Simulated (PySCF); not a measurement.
Choosing a molecule for a target property.

All species are isolated and taken at one optimised geometry, non-relativistic unless stated; the electronic structure was computed with PySCF and density fitting.

Dipoles, sizes and rotational constants follow the conformer. The torsions of the flexible species, by atom-mapped SMILES:
- `[CH3:1][CH:2][C:3]([CH3:4])([CH3:5])[NH:6][CH:7]=[O:8]`: C1–C2–C3–C4 -140°, C2–C3–N6–C7 -62°, C3–N6–C7–O8 -3°
- `[CH2:1][C@@H:2]([CH3:3])[C:4](=[O:5])[N:6]([CH3:7])[CH3:8]`: C1–C2–C4–O5 -93°, C2–C4–N6–C7 7°
- `[CH3:1][CH:2][C:3](=[O:4])[N:5]([CH3:6])[CH2:7][CH3:8]`: C1–C2–C3–O4 2°, C2–C3–N5–C6 0°, C3–N5–C7–C8 103°
- `[CH2:1]=[C:2][CH:3]([SiH3:4])[SiH3:5]`: C1–C2–C3–Si4 -141°
- `[CH3:1][C:2]([CH3:3])[CH2:4][CH2:5][NH:6][CH:7]=[O:8]`: C1–C2–C4–C5 78°, C2–C4–C5–N6 63°, C4–C5–N6–C7 107°, C5–N6–C7–O8 5°

Question: Wanted: smallest rotational constant below 1.1 GHz (GFN2-xTB) and isotropic g value below 2.003 (unrestricted B3LYP/pcH-1, mean-field spin–orbit), at GFN2-xTB geometries. Which candidate meets both?
A. `C[CH]C(=O)N(C)CC` [radical]
B. `C[C](CCNC=O)C` [radical]
C. `C=[C]C([SiH3])[SiH3]` [radical]
D. `[CH2][C@@H](C)C(=O)N(C)C` [radical]
E. `C[CH]C(C)(C)NC=O` [radical]

Answer: B. Computed values:
```
                           species  smallest rotational constant  isotropic g value
           C[C](CCNC=O)C [radical]                     0.926 GHz            2.00264
        C[CH]C(=O)N(C)CC [radical]                     1.052 GHz            2.00343
[CH2][C@@H](C)C(=O)N(C)C [radical]                     1.241 GHz            2.00280
        C[CH]C(C)(C)NC=O [radical]                     1.425 GHz            2.00248
    C=[C]C([SiH3])[SiH3] [radical]                     1.505 GHz            2.00222
```

Time and hardware: 5 timed runs behind this (inputs of 14 to 20 atoms) needed 45 s to 2.2 min of wall time each (median 1.8 min), on one thread of Arm Neoverse V1 or Intel Xeon at 2.6 GHz. The hosts were shared with other jobs.
